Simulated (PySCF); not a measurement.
# Electron correlation in Ds⁹⁰⁺ (darmstadtium, charge +90)

[Ar] 3d2, high-spin 3F determinant. All numbers are calculated (PySCF 2.14, scalar relativity by spin-free X2C-1e, in an uncontracted even-tempered set (16 s from 37 bohr⁻², ratio 2.5; 13 p from 48 bohr⁻², ratio 2.5; 7 d from 48 bohr⁻², ratio 2.5; 4 f from 170 bohr⁻², ratio 2.7; 3 g from 250 bohr⁻², ratio 2.7)). Frozen: [Ne]; 10 electrons correlated; the 22 highest virtual orbitals of each spin left out.

MP2 pair energies summed by pair of shells (mhartree):

```
 pair   energy  share (%)
3p-3p  -274.59       55.9
3p-3d  -113.16       23.0
3s-3p   -63.84       13.0
3s-3d   -21.69        4.4
3s-3s   -12.66        2.6
3d-3d    -5.36        1.1
```

Total MP2 correlation energy: -491.29 mhartree.

At this charge the one-electron X2C treatment keeps the bare 1/r₁₂, with no two-electron picture change or Breit term. The effect here is smaller than on the frozen 1s shell; and a scalar Hamiltonian misses the large spin-orbit splitting of the p shells, which matters for ns² → np² pairs.

Spin-orbit coupling is strong in this species, so the high-spin LS determinant is a model state.

Cost: the PySCF run behind this took 1.5 s on one thread of Intel Xeon 6975P-C. The host was shared, so the time is rough. Work shared with other runs, such as the integrals, isn't counted.
